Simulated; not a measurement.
Reactions of CH3KO (`C[O][K]`).

Calculated with an electronic-structure code (gas phase, PBE0-D4/def2-TZVP geometries, no zero-point term in ΔE). CCSD(T)/CBS adds triple-zeta CCSD(T) − MP2 to the extrapolated MP2 energy (def2 sets, frozen cores). This one scheme is used for every species, atoms too. No spin–orbit coupling; open shells (•) take unrestricted orbitals. Spin–orbit coupling would lower the free atoms: a little for C, O. def2 core potentials past Kr. For Br, Ge, I, K outer-core shells are correlated without core-valence functions, so the limit isn't a true one: a few kJ/mol of doubt a bond, and 10 to 20 or more in all where bonds break to atoms. Scalar relativity is left out up to krypton. One conformer a species, not always the lowest.

```csv
reaction,MP2/CBS(def2) (kcal/mol)
`C[O][K]` + HI → `[K][I]` + CH₃OH,-43.7
`C[O][K]` + HBr → `[K][Br]` + CH₃OH,-39.9
`C[O][K]` + H–F → `[F][K]` + CH₃OH,-15.8
`C[O][K]` + HCl → `[Cl][K]` + CH₃OH,-34.9
`C[O][K]` + NH₃ → `[NH2][K]` + CH₃OH,22.1
`C[O][K]` → C• + 3 H• + K• + O•,482.2
`C[O][K]` → `[KH]` + `C=O`,61.1
`C[O][K]` → K• + `C[O]`•,81.9
`C[O][K]` + `[OH][GeH]([F])[F]` → `C[O][GeH]([F])[F]` + `[OH][K]`,-0.6
`C[O][K]` + CH₃SH → `C[S][K]` + CH₃OH,-7.4
```

(1) Give the CCSD(T)/CBS values in the same order. (An estimate is asked.)

Largest T1 diagnostic: 0.019, for `C[O]`•.

## Answers

(1) The program gave: -43.0, -40.1, -16.2, -35.2, 21.6, 473.4, 56.4, 73.7, -0.1, -7.8 kcal/mol.

Wall-clock times of runs on species here (2 to 9 atoms): PBE0-D4/def2-TZVP relaxation (20 runs), 0.65 to 52 s each; PBE0-D4/def2-TZVP vibrational analysis (20 runs), 1.2 s to 3.4 min each. They ran on 2 to 4 threads of various AMD EPYC, Arm Neoverse and Intel Xeon processors (where recorded). Some hosts were shared with other jobs. The program was a development build.
